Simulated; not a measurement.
Total energies of Ti(NMeEt)Cl3 (C3H8Cl3NTi) from the program at PBE0-D4/def2-TZVP, gas phase (1 Eh = 27.2114 eV = 2625.5 kJ/mol). The reference geometry is relaxed at PBE0-D4/def2-SVP.

```xyz
16

Ti   -1.4393    1.0313   -1.0297
N    -0.1242    0.4409    0.0721
C     1.1160    1.1664   -0.0888
C    -0.1289   -0.6609    1.0178
C     0.5488   -1.9136    0.4821
H     1.4263    1.6231    0.8681
H     1.9251    0.5123   -0.4577
H     0.9978    1.9829   -0.8198
H     0.3650   -0.3201    1.9471
H    -1.1736   -0.8857    1.2776
H     0.5238   -2.7104    1.2403
H     0.0296   -2.2774   -0.4170
H     1.6025   -1.7344    0.2216
Cl   -0.6893    0.8124   -3.0845
Cl   -1.7865    3.1530   -0.5658
Cl   -3.1930   -0.2198   -0.6632
```

```tsv
state	geometry	energy (Eh)
charge 0 singlet	reference	-2403.45160
charge 1 doublet	reference	-2403.11623
charge 0 triplet	relaxed at PBE0-D4/def2-SVP	-2403.39684
free Ti atom (triplet)	–	-849.14317
free N atom (quartet)	–	-54.54382
free C atom (triplet)	–	-37.80537
free H atom (doublet)	–	-0.50104
free Cl atom (doublet)	–	-459.99739
```

Work out the vertical ionisation energy to the doublet.

E(charge 1 doublet) − E(charge 0 singlet) = -2403.11623 − (-2403.45160) = 0.33537 Eh = 9.13 eV. For comparison, −ε of the highest occupied level is 7.61 eV at this level, 1.52 eV less.

Which of the charge 0 states is lowest, and how far above it are the others?

The singlet. triplet: -2403.39684 − (-2403.45160) = 0.05476 Eh = 143.8 kJ/mol. The triplet differs in its bonds from the reference.

What is the binding energy per atom against free atoms?

Atoms: 1 × (-849.14317) + 1 × (-54.54382) + 3 × (-37.80537) + 8 × (-0.50104) + 3 × (-459.99739) = -2401.10359 Eh. Binding: -2401.10359 − (-2403.45160) = 2.34801 Eh = 63.89 eV, or 3.99 eV for each of 16 atoms (no zero-point energy, no counterpoise term).

Timing: 3 timed runs behind this (PBE0-D4/def2-TZVP single point; inputs of 16 atoms) needed 16 to 47 s of wall time each, on 4 threads of Arm Neoverse V2. Launch command: `dft run in.yaml --threads 4 --pin off --events-out ev --progress --plain --max-ram 4787MiB`. The hosts were shared, and the program was a development build.
